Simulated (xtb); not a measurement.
Method: GFN2-xTB (xtb 6.7.1).

```
xtb start.xyz --ohess tight --gfn 2 --chrg 0 --uhf 0 --iterations 400

# start.xyz
65

Ge     0.000000     0.000000     0.000000
Ge    -1.415000    -1.415000     1.415000
Ge    -1.415000     1.415000    -1.415000
Ge     1.415000    -1.415000    -1.415000
Ge     1.415000     1.415000     1.415000
Ge    -2.830000    -2.830000     0.000000
Ge    -2.830000     0.000000    -2.830000
Ge    -2.830000     0.000000     2.830000
Ge    -2.830000     2.830000     0.000000
Ge     0.000000    -2.830000    -2.830000
Ge     0.000000    -2.830000     2.830000
Ge     0.000000     2.830000    -2.830000
Ge     0.000000     2.830000     2.830000
Ge     2.830000    -2.830000     0.000000
Ge     2.830000     0.000000    -2.830000
Ge     2.830000     0.000000     2.830000
Ge     2.830000     2.830000     0.000000
Ge    -4.245000    -1.415000    -1.415000
Ge    -4.245000     1.415000     1.415000
Ge    -1.415000    -4.245000    -1.415000
Ge    -1.415000    -1.415000    -4.245000
Ge    -1.415000     1.415000     4.245000
Ge    -1.415000     4.245000     1.415000
Ge     1.415000    -4.245000     1.415000
Ge     1.415000    -1.415000     4.245000
Ge     1.415000     1.415000    -4.245000
Ge     1.415000     4.245000    -1.415000
Ge     4.245000    -1.415000     1.415000
Ge     4.245000     1.415000    -1.415000
H     -3.724900    -3.724900     0.894900
H     -3.724900     0.894900    -3.724900
H     -3.724900    -0.894900     3.724900
H     -3.724900     3.724900    -0.894900
H      0.894900    -3.724900    -3.724900
H     -0.894900    -3.724900     3.724900
H     -0.894900     3.724900    -3.724900
H      0.894900     3.724900     3.724900
H      3.724900    -3.724900    -0.894900
H      3.724900    -0.894900    -3.724900
H      3.724900     0.894900     3.724900
H      3.724900     3.724900     0.894900
H     -5.139900    -2.309900    -2.309900
H     -5.139900    -0.520100    -0.520100
H     -5.139900     0.520100     0.520100
H     -5.139900     2.309900     2.309900
H     -2.309900    -5.139900    -2.309900
H     -0.520100    -5.139900    -0.520100
H     -2.309900    -2.309900    -5.139900
H     -0.520100    -0.520100    -5.139900
H     -2.309900     2.309900     5.139900
H     -0.520100     0.520100     5.139900
H     -2.309900     5.139900     2.309900
H     -0.520100     5.139900     0.520100
H      0.520100    -5.139900     0.520100
H      2.309900    -5.139900     2.309900
H      0.520100    -0.520100     5.139900
H      2.309900    -2.309900     5.139900
H      0.520100     0.520100    -5.139900
H      2.309900     2.309900    -5.139900
H      0.520100     5.139900    -0.520100
H      2.309900     5.139900    -2.309900
H      5.139900    -2.309900     2.309900
H      5.139900    -0.520100     0.520100
H      5.139900     0.520100    -0.520100
H      5.139900     2.309900    -2.309900
```

Output:

```
[...]
  73:  0.04  74:  0.00  75:  0.00  76:  0.01  77:  0.03  78:  0.00  79:  3.88  80:  3.56
  81:  3.40  82:  0.00  83:  0.01  84:  0.00  85:  0.00  86:  0.00  87:  0.00  88:  0.00
  89:  0.00  90:  0.00  91:  0.15  92:  0.16  93:  0.09  94:  0.01  95:  0.03  96:  1.48
  97:  1.04  98:  1.31  99:  0.26 100:  0.01 101:  0.01 102:  0.02 103:  0.00 104:  0.03
 105:  0.03 106:  0.01 107:  0.15 108:  0.02 109:  0.00 110: 39.36 111: 37.45 112: 36.83
 113:  0.06 114:  0.31 115:  0.63 116:  0.01 117:  0.06 118:  0.10 119:  0.20 120:  0.10
 121:  2.15 122:  3.54 123:  3.61 124:596.80 125:554.18 126:533.81 127:  0.00 128:117.41
 129:108.11 130:132.27 131:  0.05 132:  0.09 133:  0.00 134:  0.00 135:  0.00 136:  0.00
 137:  0.05 138:  0.10 139:  0.10 140:  3.14 141:  1.49 142:  1.92 143:  0.02 144:  0.29
 145:****** 146:****** 147:****** 148:  0.01 149:  0.00 150:  0.02 151:  2.71 152:  2.81
 153:  2.20 154:  0.27 155:  0.25 156:****** 157:****** 158:****** 159:  0.24 160:158.23
 161:159.60 162:151.04 163:  0.38 164:  1.94 165:  0.92 166:  0.02 167:  0.09 168:******
 169:****** 170:****** 171:  0.10 172:  0.02 173:  0.01 174:  0.01 175:  0.08 176:  0.02
 177:  0.01 178:  0.03 179:  0.02 180:758.92 181:753.72 182:752.41 183:  0.02 184:  0.01
 185:  0.02 186:  0.01 187:****** 188:****** 189:****** 190:  0.03 191:  0.00 192:265.17
 193:261.32 194:257.61 195:  0.18
 Raman intensities (Ä⁴*amu⁻¹)
   1:  0.00   2:  0.00   3:  0.00   4:  0.00   5:  0.00   6:  0.00   7:  0.00   8:  0.00
   9:  0.00  10:  0.00  11:  0.00  12:  0.00  13:  0.00  14:  0.00  15:  0.00  16:  0.00
  17:  0.00  18:  0.00  19:  0.00  20:  0.00  21:  0.00  22:  0.00  23:  0.00  24:  0.00
  25:  0.00  26:  0.00  27:  0.00  28:  0.00  29:  0.00  30:  0.00  31:  0.00  32:  0.00
  33:  0.00  34:  0.00  35:  0.00  36:  0.00  37:  0.00  38:  0.00  39:  0.00  40:  0.00
  41:  0.00  42:  0.00  43:  0.00  44:  0.00  45:  0.00  46:  0.00  47:  0.00  48:  0.00
  49:  0.00  50:  0.00  51:  0.00  52:  0.00  53:  0.00  54:  0.00  55:  0.00  56:  0.00
  57:  0.00  58:  0.00  59:  0.00  60:  0.00  61:  0.00  62:  0.00  63:  0.00  64:  0.00
Molecule has the following symmetry elements: 4*(C3) 3*(C2) 3*(S4) 6*(sigma)
It seems to be the Td point group
  65:  0.00  66:  0.00  67:  0.00  68:  0.00  69:  0.00  70:  0.00  71:  0.00  72:  0.00
  73:  0.00  74:  0.00  75:  0.00  76:  0.00  77:  0.00  78:  0.00  79:  0.00  80:  0.00
  81:  0.00  82:  0.00  83:  0.00  84:  0.00  85:  0.00  86:  0.00  87:  0.00  88:  0.00
  89:  0.00  90:  0.00  91:  0.00  92:  0.00  93:  0.00  94:  0.00  95:  0.00  96:  0.00
  97:  0.00  98:  0.00  99:  0.00 100:  0.00 101:  0.00 102:  0.00 103:  0.00 104:  0.00
 105:  0.00 106:  0.00 107:  0.00 108:  0.00 109:  0.00 110:  0.00 111:  0.00 112:  0.00
 113:  0.00 114:  0.00 115:  0.00 116:  0.00 117:  0.00 118:  0.00 119:  0.00 120:  0.00
 121:  0.00 122:  0.00 123:  0.00 124:  0.00 125:  0.00 126:  0.00 127:  0.00 128:  0.00
 129:  0.00 130:  0.00 131:  0.00 132:  0.00 133:  0.00 134:  0.00 135:  0.00 136:  0.00
 137:  0.00 138:  0.00 139:  0.00 140:  0.00 141:  0.00 142:  0.00 143:  0.00 144:  0.00
 145:  0.00 146:  0.00 147:  0.00 148:  0.00 149:  0.00 150:  0.00 151:  0.00 152:  0.00
 153:  0.00 154:  0.00 155:  0.00 156:  0.00 157:  0.00 158:  0.00 159:  0.00 160:  0.00
 161:  0.00 162:  0.00 163:  0.00 164:  0.00 165:  0.00 166:  0.00 167:  0.00 168:  0.00
 169:  0.00 170:  0.00 171:  0.00 172:  0.00 173:  0.00 174:  0.00 175:  0.00 176:  0.00
 177:  0.00 178:  0.00 179:  0.00 180:  0.00 181:  0.00 182:  0.00 183:  0.00 184:  0.00
 185:  0.00 186:  0.00 187:  0.00 188:  0.00 189:  0.00 190:  0.00 191:  0.00 192:  0.00
 193:  0.00 194:  0.00 195:  0.00
 output can be read by thermo (or use thermo option).
 writing <g98.out> molden fake output.
 recommended (thermochemical) frequency scaling factor: 1.0
           -------------------------------------------------
          |             Thermodynamic Functions             |
           -------------------------------------------------

td  symmetry found (for desy threshold:  0.10E+00) used in thermo
 inverting freq            1   6.0780527014897361

          ...................................................
          :                      SETUP                      :
          :.................................................:
          :  # frequencies                         189      :
          :  # imaginary freq.                       0      :
          :  linear?                             false      :
          :  only rotor calc.                    false      :
          :  symmetry                               td      :
          :  rotational number                      12      :
          :  scaling factor                  1.0000000      :
          :  rotor cutoff                   50.0000000 cm⁻¹ :
          :  imag. cutoff                  -20.0000000 cm⁻¹ :
          :.................................................:

    mode    ω/cm⁻¹     T·S(HO)/kcal·mol⁻¹    T·S(FR)/kcal·mol⁻¹   T·S(vib)
   ------------------------------------------------------------------------
       1      6.08    -2.68345 (  0.02%)    -1.68080 ( 99.98%)    -1.68102
       2     22.09    -1.91913 (  3.67%)    -1.29853 ( 96.33%)    -1.32131
       3     22.33    -1.91264 (  3.83%)    -1.29529 ( 96.17%)    -1.31892
       4     22.75    -1.90177 (  4.11%)    -1.28984 ( 95.89%)    -1.31498
       5     31.28    -1.71331 ( 13.28%)    -1.19549 ( 86.72%)    -1.26428
       6     31.39    -1.71120 ( 13.45%)    -1.19443 ( 86.55%)    -1.26393
       7     31.46    -1.71000 ( 13.54%)    -1.19382 ( 86.46%)    -1.26374
       8     32.46    -1.69147 ( 15.08%)    -1.18455 ( 84.92%)    -1.26099
       9     32.48    -1.69101 ( 15.12%)    -1.18431 ( 84.88%)    -1.26093
      10     37.29    -1.60940 ( 23.63%)    -1.14341 ( 76.37%)    -1.25354
      11     37.34    -1.60858 ( 23.73%)    -1.14300 ( 76.27%)    -1.25350
      12     37.37    -1.60813 ( 23.79%)    -1.14278 ( 76.21%)    -1.25348
      13     38.83    -1.58546 ( 26.68%)    -1.13141 ( 73.32%)    -1.25256
      14     38.86    -1.58512 ( 26.73%)    -1.13124 ( 73.27%)    -1.25255
      15     43.10    -1.52391 ( 35.57%)    -1.10053 ( 64.43%)    -1.25114
      16     43.44    -1.51927 ( 36.30%)    -1.09821 ( 63.70%)    -1.25104
      17     43.56    -1.51764 ( 36.55%)    -1.09739 ( 63.45%)    -1.25100
      18     48.29    -1.45683 ( 46.52%)    -1.06686 ( 53.48%)    -1.24829
      19     48.48    -1.45451 ( 46.92%)    -1.06569 ( 53.08%)    -1.24811
      20     48.64    -1.45259 ( 47.24%)    -1.06473 ( 52.76%)    -1.24796
      21     51.41    -1.41990 ( 52.78%)    -1.04830 ( 47.22%)    -1.24443
      22     51.42    -1.41975 ( 52.80%)    -1.04823 ( 47.20%)    -1.24441
      23     51.43    -1.41962 ( 52.83%)    -1.04817 ( 47.17%)    -1.24439
      24     74.16    -1.20449 ( 82.87%)    -0.93978 ( 17.13%)    -1.15915
      25     74.27    -1.20360 ( 82.96%)    -0.93933 ( 17.04%)    -1.15856
      26     74.30    -1.20339 ( 82.98%)    -0.93923 ( 17.02%)    -1.15843
      27     76.84    -1.18368 ( 84.80%)    -0.92926 ( 15.20%)    -1.14500
      28     76.97    -1.18266 ( 84.88%)    -0.92875 ( 15.12%)    -1.14428
      29     76.99    -1.18255 ( 84.90%)    -0.92869 ( 15.10%)    -1.14420
      30     77.31    -1.18008 ( 85.11%)    -0.92744 ( 14.89%)    -1.14246
      31     77.46    -1.17896 ( 85.21%)    -0.92688 ( 14.79%)    -1.14167
      32     82.02    -1.14544 ( 87.87%)    -0.90991 ( 12.13%)    -1.11687
      33     84.24    -1.12986 ( 88.96%)    -0.90201 ( 11.04%)    -1.10471
      34     84.49    -1.12816 ( 89.07%)    -0.90115 ( 10.93%)    -1.10335
      35     92.55    -1.07497 ( 92.15%)    -0.87415 (  7.85%)    -1.05920
      36     92.64    -1.07438 ( 92.18%)    -0.87385 (  7.82%)    -1.05870
      37     92.72    -1.07386 ( 92.20%)    -0.87359 (  7.80%)    -1.05825
      38    107.32    -0.98892 ( 95.50%)    -0.83028 (  4.50%)    -0.98178
      39    117.67    -0.93569 ( 96.84%)    -0.80301 (  3.16%)    -0.93150
      40    118.98    -0.92931 ( 96.98%)    -0.79974 (  3.02%)    -0.92539
      41    118.98    -0.92929 ( 96.98%)    -0.79972 (  3.02%)    -0.92537
      42    119.06    -0.92892 ( 96.98%)    -0.79953 (  3.02%)    -0.92501
      43    143.97    -0.82003 ( 98.57%)    -0.74325 (  1.43%)    -0.81893
      44    144.06    -0.81967 ( 98.57%)    -0.74305 (  1.43%)    -0.81857
      45    144.19    -0.81919 ( 98.57%)    -0.74281 (  1.43%)    -0.81810
      46    177.97    -0.70053 ( 99.38%)    -0.68044 (  0.62%)    -0.70041
      47    178.02    -0.70038 ( 99.38%)    -0.68036 (  0.62%)    -0.70025
      48    178.07    -0.70023 ( 99.38%)    -0.68028 (  0.62%)    -0.70011
      49    184.48    -0.68054 ( 99.46%)    -0.66980 (  0.54%)    -0.68049
      50    187.85    -0.67051 ( 99.50%)    -0.66443 (  0.50%)    -0.67048
      51    187.87    -0.67046 ( 99.50%)    -0.66440 (  0.50%)    -0.67043
      52    188.12    -0.66973 ( 99.50%)    -0.66402 (  0.50%)    -0.66971
      53    188.12    -0.66971 ( 99.50%)    -0.66401 (  0.50%)    -0.66968
      54    188.17    -0.66957 ( 99.50%)    -0.66393 (  0.50%)    -0.66954
      55    215.51    -0.59526 ( 99.71%)    -0.62375 (  0.29%)    -0.59534
      56    215.62    -0.59497 ( 99.71%)    -0.62359 (  0.29%)    -0.59506
      57    215.70    -0.59479 ( 99.71%)    -0.62349 (  0.29%)    -0.59487
      58    224.58    -0.57301 ( 99.75%)    -0.61154 (  0.25%)    -0.57310
      59    224.67    -0.57279 ( 99.76%)    -0.61142 (  0.24%)    -0.57288
      60    224.69    -0.57274 ( 99.76%)    -0.61139 (  0.24%)    -0.57284
      61    229.38    -0.56164 ( 99.77%)    -0.60526 (  0.23%)    -0.56174
      62    234.62    -0.54958 ( 99.79%)    -0.59858 (  0.21%)    -0.54969
      63    234.65    -0.54951 ( 99.79%)    -0.59853 (  0.21%)    -0.54961
      64    234.67    -0.54947 ( 99.79%)    -0.59851 (  0.21%)    -0.54957
      65    234.84    -0.54909 ( 99.79%)    -0.59830 (  0.21%)    -0.54919
      66    234.86    -0.54905 ( 99.79%)    -0.59828 (  0.21%)    -0.54915
      67    234.86    -0.54903 ( 99.80%)    -0.59827 (  0.20%)    -0.54913
      68    239.92    -0.53771 ( 99.81%)    -0.59196 (  0.19%)    -0.53782
      69    239.92    -0.53770 ( 99.81%)    -0.59196 (  0.19%)    -0.53780
      70    242.16    -0.53278 ( 99.82%)    -0.58921 (  0.18%)    -0.53288
      71    242.18    -0.53273 ( 99.82%)    -0.58918 (  0.18%)    -0.53283
      72    242.21    -0.53266 ( 99.82%)    -0.58914 (  0.18%)    -0.53276
      73    252.74    -0.51025 ( 99.85%)    -0.57654 (  0.15%)    -0.51035
      74    252.77    -0.51019 ( 99.85%)    -0.57650 (  0.15%)    -0.51029
      75    252.78    -0.51017 ( 99.85%)    -0.57649 (  0.15%)    -0.51027
      76    262.34    -0.49080 ( 99.87%)    -0.56549 (  0.13%)    -0.49089
      77    262.38    -0.49072 ( 99.87%)    -0.56545 (  0.13%)    -0.49082
      78    265.89    -0.48382 ( 99.88%)    -0.56151 (  0.12%)    -0.48392
      79    266.36    -0.48292 ( 99.88%)    -0.56099 (  0.12%)    -0.48302
      80    266.39    -0.48285 ( 99.88%)    -0.56095 (  0.12%)    -0.48295
      81    266.42    -0.48281 ( 99.88%)    -0.56093 (  0.12%)    -0.48290
      82    272.06    -0.47199 ( 99.89%)    -0.55471 (  0.11%)    -0.47208
      83    272.07    -0.47197 ( 99.89%)    -0.55470 (  0.11%)    -0.47206
      84    272.09    -0.47193 ( 99.89%)    -0.55468 (  0.11%)    -0.47203
      85    280.31    -0.45669 ( 99.90%)    -0.54586 (  0.10%)    -0.45679
      86    280.33    -0.45667 ( 99.90%)    -0.54585 (  0.10%)    -0.45676
      87    280.47    -0.45640 ( 99.90%)    -0.54569 (  0.10%)    -0.45649
      88    283.88    -0.45027 ( 99.90%)    -0.54212 (  0.10%)    -0.45036
      89    283.95    -0.45013 ( 99.90%)    -0.54204 (  0.10%)    -0.45022
   ------------------------------------------------------------------------

   temp. (K)  partition function   enthalpy   heat capacity  entropy
                                   cal/mol     cal/K/mol   cal/K/mol   J/K/mol
 298.15  VIB  0.276E+39            44861.170    221.536    295.703
         ROT  0.247E+08              888.752      2.981     36.811
         INT  0.683E+46            45749.922    224.517    332.513
         TR   0.959E+29             1481.254      4.968     48.831
         TOT                       47231.1764   229.4850   381.3437  1595.5422

       T/K    H(0)-H(T)+PV         H(T)/Eh          T*S/Eh         G(T)/Eh
   ------------------------------------------------------------------------
    298.15    0.752677E-01    0.333600E+00    0.181189E+00    0.152412E+00
   ------------------------------------------------------------------------

         :::::::::::::::::::::::::::::::::::::::::::::::::::::
         ::                  THERMODYNAMIC                  ::
         :::::::::::::::::::::::::::::::::::::::::::::::::::::
         :: total free energy         -74.565937639512 Eh   ::
         ::.................................................::
         :: total energy              -74.718349192595 Eh   ::
         :: zero point energy           0.258332600470 Eh   ::
         :: G(RRHO) w/o ZPVE           -0.105921047387 Eh   ::
         :: G(RRHO) contrib.            0.152411553083 Eh   ::
         :::::::::::::::::::::::::::::::::::::::::::::::::::::
imag cut-off (cm-1) :    5.00
 found            1  significant imaginary frequency
 writing imag mode distorted coords to xtbhess.xyz
 for further optimization.

optimized geometry written to: xtbopt.xyz

           -------------------------------------------------
          | TOTAL ENERGY              -74.718349192595 Eh   |
          | TOTAL ENTHALPY            -74.384748921603 Eh   |
          | TOTAL FREE ENERGY         -74.565937639512 Eh   |
          | GRADIENT NORM               0.000106449087 Eh/α |
          | HOMO-LUMO GAP               3.280476003847 eV   |
           -------------------------------------------------

------------------------------------------------------------------------
```

Cost: around 2.7 core-minutes (rough).
